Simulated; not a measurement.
The numbers below are computed, except where a source is named.
Initial-state core-level shifts of neutral bohrium when its valence configuration changes from [Rn] 5f14 6d5 7s2. Level of theory: Dirac Kohn-Sham, PBEsol, spin-unpolarised, spherical densities, finite nucleus; open shells fill j = l - 1/2 first; Fermi nuclear charge, rms radius 5.97 fm (estimated from 0.836 A^(1/3) + 0.57 fm) (a radial shooting solver on a logarithmic mesh with Libxc functionals). Shifts are changes of the shell-averaged eigenvalues in eV (positive: less bound); the change of the density at the nucleus, which sets a Mossbauer isomer shift, is in e/bohr^3, on a base of 2.241e+07.

valence	2s	3p	5p	5d	density at nucleus
5f13.5 6d5.5 7s2	-3.665	-3.980	-3.604	-3.385	+308
5f14 6d4 7s2 7p1	-2.430	-2.434	-2.435	-2.443	+237
5f13 6d5 7s2 7p1	-9.977	-10.623	-9.829	-9.386	+877
5f13.5 6d4.5 7s2 7p1	-6.183	-6.501	-6.123	-5.910	+555
5f13.5 6d5 7s2 7p0.5	-4.909	-5.226	-4.850	-4.634	+426
5f13 6d4.5 7s2 7p1.5	-11.313	-11.959	-11.159	-10.718	+1022
5f12 6d7 7s2	-14.936	-16.274	-14.547	-13.610	+1253
5f14 6d6 7s1	+0.994	+0.996	+1.000	+1.010	-840
5f13.5 6d4.5 7s1 7p2	-7.337	-7.660	-7.284	-7.069	-201

Run times: 10 timed runs behind this took 0.28 to 0.31 s of wall time each (median 0.3 s), on one thread (processor not recorded).
